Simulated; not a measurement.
`CO[SiH](O)[SiH3]`. The species carries charge 0 and has multiplicity 1.

```xyz
13

C     0.493   -2.263    0.221
O     0.634   -0.859    0.219
Si   -0.609    0.180   -0.033
O    -1.238    0.079   -1.554
Si    0.294    2.296    0.413
H     1.401   -2.699    0.643
H    -0.362   -2.579    0.830
H     0.358   -2.647   -0.795
H    -1.758   -0.198    0.832
H    -0.693    0.385   -2.280
H     1.324    2.632   -0.610
H     0.926    2.338    1.758
H    -0.770    3.335    0.353
```

Question: What are the harmonic wavenumbers in cm⁻¹ at PBE0-D4/def2-TZVP (finite differences of forces, unscaled)? (Estimate.)

Answer: the program gave: 73, 78, 84, 114, 158, 247, 286, 343, 430, 506, 526, 754, 784, 816, 874, 903, 907, 936, 941, 1140, 1180, 1211, 1479, 1493, 1498, 2204, 2208, 2220, 2228, 3020, 3087, 3124, 3918.

Question: Is this a minimum?

Answer: Yes, all 33 modes are real.

Question: Give the ideal-gas thermochemistry at 298.15 K and 1 bar (rigid rotor, harmonic oscillator; point group C1, symmetry number 1).

Answer: Zero-point energy 237.9 kJ/mol; H(298) − E = 264.2 kJ/mol; entropy 390.4 J/(mol·K), of which translation 167.3, rotation 115.8, vibration 107.3; G(298) − E = 147.8 kJ/mol. Modes under 100 cm⁻¹ are hindered rotations or soft bends, so the harmonic entropy is rough.

Question: Rotational constants (cm⁻¹)?

Answer: 0.1555, 0.0611, 0.0477.

Wall times of runs on this molecule (13 atoms): PBE0-D4/def2-TZVP relaxation, 70 s; PBE0-D4/def2-TZVP vibrational analysis, 4.1 min. They ran on 4 threads (processor not recorded). The program was a development build.
